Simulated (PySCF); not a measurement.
B3LYP has the VWN-RPA correlation part, as in Gaussian. Delta-SCF ions had no search for a lower state. Excitations are Tamm–Dancoff values on a coarser integration grid. The basis has no diffuse functions, so Rydberg states are missing or too high.

# C4H8O, SMILES `COC1CC1` (C–O–C–C torsion 83°) (charge 0, multiplicity 1)

Computed with B3LYP-D3(BJ)/def2-TZVP (PySCF).

```json
{
  "HOMO": "-6.97 eV",
  "dipole_moment": "1.19 D",
  "HOMO–LUMO gap": "8.16 eV",
  "LUMO": "1.19 eV",
  "S1 excitation (TDA)": "7.14 eV",
  "S1 oscillator strength": "0.027",
  "T1 excitation (TDA)": "6.94 eV",
  "S1–T1 gap (TDA)": "0.20 eV",
  "vertical ionisation energy (Delta-SCF)": "9.34 eV",
  "total_energy": "-232.5213 Ha",
  "cost": "very roughly 3 core-minutes"
}
```

```xyz
13

C      1.9202    -0.2214    -0.3809
O      0.9705    -0.0155     0.6483
C     -0.3104    -0.4341     0.2905
C     -1.1790     0.4867    -0.5197
C     -1.4447     0.2607     0.9540
H      1.6549     0.3368    -1.2859
H      2.0050    -1.2845    -0.6378
H      2.8800     0.1316    -0.0071
H     -0.3943    -1.5033     0.1063
H     -0.7511     1.4404    -0.7981
H     -1.8590     0.0605    -1.2453
H     -2.3071    -0.3225     1.2467
H     -1.1851     1.0646     1.6289
```
